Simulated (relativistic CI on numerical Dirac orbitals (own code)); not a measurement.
Radial Dirac CI calculation of Md VII: levels, rates and radial parameters.

Command:

```sh
python run_levels.py task.json out
```

Input:

```
atom Md  Z=101  charge=6  electrons=95
nucleus A=258  rms_radius_fm=5.8921
hamiltonian dirac-coulomb  breit=on  qed=on  c_scale=1
orbitals kli  potential=per-configuration
slater_scale 1
correlation none
mixing on
configurations
  [Rn] 5f9
  [Xe] 4f14 5d10 5f11 6s2 6p4
  [Xe] 4f14 5d10 5f10 6s2 6p5
  [Rn] 5f8 6d
  [Rn] 5f8 7s
  [Rn] 5f8 5g
  [Rn] 5f8 7p
  [Xe] 4f14 5d10 5f9 6s 6p6 6d
  [Xe] 4f14 5d10 5f11 6p6
  [Xe] 4f14 5d10 5f10 6s 6p6
end
```

Hardware: one thread of Neoverse-V1, on a shared host. Rates were computed among at most 60 levels.

How large is the problem, and how long does it take?

14718 determinants at the lowest M give 14718 levels; 95 SCF iterations in all; about 49 s of CPU and 0.7 GiB at the peak.
